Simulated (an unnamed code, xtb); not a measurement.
# Relative energy of two structures of Ge2H2

Structure X is `[Ge]=[GeH2]`, a singlet and structure Y is a singlet given by its coordinates. Both are isolated molecules in the gas phase, relaxed with PBE0-D3(BJ)/def2-SVP.

X (Å):

```yaml
atoms:
  - { symbol: Ge, position_ang: [-2.4760, 1.9042, -2.2984] }
  - { symbol: Ge, position_ang: [-0.9827, 0.8804, -0.8938] }
  - { symbol: H, position_ang: [0.1956, 1.5883, -0.1987] }
  - { symbol: H, position_ang: [-1.0171, -0.6118, -0.5132] }
```

Y (Å):

```yaml
atoms:
  - { symbol: Ge, position_ang: [1.0093, 0.1290, 0.7204] }
  - { symbol: Ge, position_ang: [-0.8367, 0.5971, -0.6676] }
  - { symbol: H, position_ang: [0.9103, 0.6272, -0.9804] }
  - { symbol: H, position_ang: [-0.1453, -0.9376, -0.1041] }
```

Close contacts (Å): Ge1–Ge2 2.36, Ge1–H3 1.78, Ge1–H4 1.78, Ge2–H3 1.78, Ge2–H4 1.78.

Problem. Estimate which is lower in electronic energy at CCSD(T)/def2-TZVPP, and by roughly how much.

Solution. The CCSD(T)/def2-TZVPP calculation puts structure Y lower, by 0.491 eV.

How the difference moves with the method:

```
               level              geometry  E(Y) − E(X) (eV)  departure from the last row (eV)  job, with rough time for the two
            GFN2-xTB              GFN2-xTB              −0.801                            −0.310                      optimisation
           HF/STO-3G              GFN2-xTB              +1.182                            +1.673              single point, 0.32 s
  r2SCAN-D4/def2-SVP              GFN2-xTB              −0.448                            +0.043               single point, 1.6 s
PBE0-D3(BJ)/def2-SVP  PBE0-D3(BJ)/def2-SVP              −0.613                            −0.122                optimisation, 14 s
       HF/def2-TZVPP  PBE0-D3(BJ)/def2-SVP              −0.257                            +0.234           part of the CCSD(T) run
      MP2/def2-TZVPP  PBE0-D3(BJ)/def2-SVP              −0.614                            −0.123           part of the CCSD(T) run
  CCSD(T)/def2-TZVPP  PBE0-D3(BJ)/def2-SVP              −0.491                                                  single point, 17 s
```

HF/STO-3G puts the two in the other order. The largest departure from CCSD(T)/def2-TZVPP is that of HF/STO-3G, 1.673 eV.

With harmonic frequencies from PBE0-D3(BJ)/def2-SVP (ideal gas, rigid rotor, one conformer each, 298.15 K, 1 atm): the zero-point term adds +0.008 eV; ΔH is −0.506 and ΔG −0.469 eV.

The correlated steps freeze 18 core orbitals; the filled d shell of Ge is correlated, in a basis made for valence electrons. Codes used: unnamed code, xtb 6.7.1; the last row on 1 thread of Intel(R) Xeon(R) 6975P-C (Granite Rapids) on a shared host.

Wall times with 4 atoms in the input: unnamed code (10 runs), 0.16 to 23 s each. They ran on one thread of Intel Xeon 6975P-C (Granite Rapids). The times give a sense of scale. The machines were shared, so the times are rough. The unnamed code was a development build.
